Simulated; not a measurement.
Reaction (formal exchange of groups at a Ga–N bond): `[CH3][Ga]([NH2])[SH]` + `COC(C)=O` → `C[O][Ga]([CH3])[SH]` + `CC(N)=O`

Isolated molecules relaxed with PBE0-D4/def2-TZVP; ΔE leaves out vibrations. CBS: MP2 limit from def2 TZ/QZ plus the TZ coupled-cluster correction, frozen cores. Functionals use def2-TZVPP. HSE06 is defined as in plane-wave codes. For Ga outer-core shells are correlated without core-valence functions, which leaves a few kJ/mol of doubt a bond. Scalar relativity is left out up to krypton. Each species was taken in one conformer, which may not be the lowest.

Question: Is it downhill or uphill in electronic energy at CCSD(T)/CBS, and by how much? (Best estimate.)

Answer: The calculation gave: Nearly level: ΔE = +0.2 kcal/mol.

Question: What do these levels give: PBE-D4, HSE06-D4, LC-ωPBE, HF/def2-TZVPP, MP2/def2-QZVPP, MP2/CBS(def2)? (Best estimate.)

Answer: Computed: PBE-D4 -2.3, HSE06-D4 -1.7, LC-ωPBE -0.7, HF/def2-TZVPP -0.7, MP2/def2-QZVPP -0.4, MP2/CBS(def2) -0.3 kcal/mol.

Largest T1 diagnostic among the species: 0.014.

At CCSD(T), def2-SVP lies −1.1 kcal/mol from the extrapolated value and def2-TZVPP −0.3 kcal/mol. Leaving LDA and LC-ωPBE aside and taking each functional with its dispersion term where it has one, the values, not all of them listed here, spread over 2.1 kcal/mol, from BLYP-D4 to ωB97M-V. LDA lies +0.8 kcal/mol from PBE without D4.

Wall-clock times of runs on species here (9 to 12 atoms): BLYP-D4/def2-TZVPP single point (4 runs), 1.1 to 16 s each on 2 to 4 threads, plus one NVIDIA H100 GPU for one of the runs; CCSD(T)/def2-QZVPP single point, 5.4 min on one NVIDIA H100 GPU, with 2 threads. They ran on AMD EPYC 7R13 or Arm Neoverse V1 (where recorded). Some hosts and some GPUs were shared with other jobs. The program was a development build.
